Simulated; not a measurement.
Several settings on one geometry of trans-MnF2(en)2 (C₄H₁₆F₂MnN₄) (that of the charge 0 sextet, r2SCAN-D4/def2-SVP). The program on 2 threads of AMD EPYC 7R13 on a shared host and a share (18 GiB) of an NVIDIA H100 80GB HBM3; times are rough.

```xyz
27

Mn    0.165   -0.175   -0.011
F    -0.128   -0.640    1.897
F     0.628    0.117   -1.918
N     2.317    0.358    0.605
C     2.677    1.548   -0.169
C     1.646    2.652    0.037
N     0.315    2.177   -0.326
H     2.237    0.543    1.608
H     3.009   -0.382    0.487
H     3.681    1.948    0.076
H     2.659    1.245   -1.229
H     1.639    2.956    1.101
H     1.977    3.538   -0.544
H     0.321    1.812   -1.296
H    -0.388    2.906   -0.221
N    -2.186   -0.171    0.350
C    -2.758   -1.462   -0.019
C    -1.726   -2.569    0.159
N    -0.524   -2.282   -0.627
H    -1.810   -0.214    1.314
H    -2.866    0.582    0.263
H    -3.656   -1.738    0.571
H    -3.077   -1.422   -1.079
H    -1.407   -2.584    1.215
H    -2.197   -3.540   -0.091
H    -0.717   -2.180   -1.627
H     0.169   -3.023   -0.527
```

Totals from different functionals, basis sets or treatments of relativity can't be compared as stabilities.

HSE06 is defined as in plane-wave codes, on full-range PBE exchange. Correlated methods freeze 15 core orbitals; core or outer-core shells of Mn are correlated, in sets that lack core-valence functions.

Scalar relativity in a set contracted without it gives distorted totals.

(1) Give the basis size and estimate the energy, ⟨S²⟩, dipole and time of these runs.

```
run                            method  charge   state                                                                                                                                                                  further keys
  1            ROKS HSE06/aug-cc-pVDZ       0  sextet             fitting: {mean_field: def2-universal-jkfit}; point_charges: [{charge: 2.00, position_ang: [7.364, -0.318, 0.554]}]; scf: {lower_state_search: full}; forces asked
  2              UKS PBE-QIDH/cc-pVDZ       0  sextet                                                                                                                                scf: {lower_state_search: light}; forces asked
  3  UKS rPW86-PBE-D3(BJ)/def2-mTZVPP       0  sextet                                                                                                                     scf: {omitted_lower_state_checks: [starts]}; forces asked
  4                 UKS ωPBEh/cc-pVDZ       0  sextet  point_charges: [{charge: 2.00, position_ang: [6.465, -0.637, -0.441]}]; pseudopotentials: {relativity: scalar}; accuracy: high; scf: {lower_state_search: off}; forces asked
```

## Answers

(1) 
```csv
run,functions,energy (Eh),⟨S²⟩,dipole (D),wall time
1,433,-1731.2708,–,30.04,2.5 min
2,263,-1730.7684,8.75,0.65,21 s
3,333,-1733.9538,8.75,0.45,22 s
4,263,-1737.7916,8.76,4.34,41 s
```
